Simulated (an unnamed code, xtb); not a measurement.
## Relative energy of two structures of C3H5Ga

We compare I, `C/C=[CH]/[Ga]`, a singlet, with II, a singlet given by its coordinates. Both are isolated molecules in the gas phase, relaxed with PBE0-D3(BJ)/def2-SVP.

I (Å):

```xyz
9

C    -0.4391   -0.4930   -0.1529
C    -0.2378   -0.6067    1.3240
C     0.4208   -0.8437   -1.1288
Ga   -0.3333   -0.4863   -2.9684
H    -1.0163   -1.2416    1.7804
H    -1.4210   -0.0666   -0.4357
H     1.3894   -1.2650   -0.8184
H    -0.3198    0.3803    1.8104
H     0.7462   -1.0337    1.5661
```

II (Å):

```xyz
9

C    -0.1169   -0.0117    0.4487
C    -0.6219    0.8055    1.4717
C    -1.9679    0.8276    1.8678
Ga   -1.9742    1.0604   -0.4441
H     0.9132    0.1048    0.1059
H    -0.5539   -1.0052    0.2799
H    -0.0201    1.6862    1.7359
H    -2.3210    1.5712    2.5851
H    -2.5644   -0.0935    1.8207
```

Close contacts (Å): C1–C2 1.40, C1–Ga4 2.32, C2–C3 1.40, C2–Ga4 2.36, C3–Ga4 2.32, C1–H5 1.09, C1–H6 1.10, C2–H7 1.10, C3–H8 1.09, C3–H9 1.10.

Problem. Estimate E(II) − E(I) at the level CCSD(T)/def2-SVP + ΔMP2/def2-TZVPP.

Solution. Not settled: CCSD(T)/def2-SVP + ΔMP2/def2-TZVPP gives E(II) − E(I) = −4.2 kcal/mol, but this leans on the basis-set step: CCSD(T) alone gives 0.0 kcal/mol.

How the difference moves with the method:

```json
{"level": "PBE0-D3(BJ)/def2-SVP", "geometry": "PBE0-D3(BJ)/def2-SVP", "E(II) − E(I) (kcal/mol)": "−5.3", "departure from the last row (kcal/mol)": "−1.1", "job, with rough time for the two": "optimisation, 40 s"}
{"level": "HF/def2-SVP", "geometry": "PBE0-D3(BJ)/def2-SVP", "E(II) − E(I) (kcal/mol)": "+7.2", "departure from the last row (kcal/mol)": "+11.4", "job, with rough time for the two": "part of the CCSD(T) run"}
{"level": "MP2/def2-SVP", "geometry": "PBE0-D3(BJ)/def2-SVP", "E(II) − E(I) (kcal/mol)": "−2.9", "departure from the last row (kcal/mol)": "+1.4", "job, with rough time for the two": "part of the CCSD(T) run"}
{"level": "CCSD(T)/def2-SVP", "geometry": "PBE0-D3(BJ)/def2-SVP", "E(II) − E(I) (kcal/mol)": "0.0", "departure from the last row (kcal/mol)": "+4.3", "job, with rough time for the two": "single point"}
{"level": "CCSD(T)/def2-SVP + ΔMP2/def2-TZVPP", "geometry": "PBE0-D3(BJ)/def2-SVP", "E(II) − E(I) (kcal/mol)": "−4.2", "departure from the last row (kcal/mol)": "", "job, with rough time for the two": "single point, 28 s"}
```

HF/def2-SVP puts the two in the other order. CCSD(T)/def2-SVP finds them nearly level. The largest departure from CCSD(T)/def2-SVP + ΔMP2/def2-TZVPP is that of HF/def2-SVP, 11.4 kcal/mol. Levels run at GFN2-xTB geometries aren't shown. The last row adds to CCSD(T) the change of the MP2 difference between the two basis sets, here −4.3 kcal/mol, a large step that makes the value less sure.

With harmonic frequencies from PBE0-D3(BJ)/def2-SVP (ideal gas, rigid rotor, one conformer each, 298.15 K, 1 atm): on the last row, ΔE + ΔZPE = −4.3, ΔH = −4.6, ΔG = −3.6 kcal/mol.

The correlated steps freeze 12 core orbitals; the filled d shell of Ga is correlated, in a basis made for valence electrons. Programs: unnamed code; the last row on 2 threads of Intel(R) Xeon(R) Processor @ 2.70GHz on a shared host.
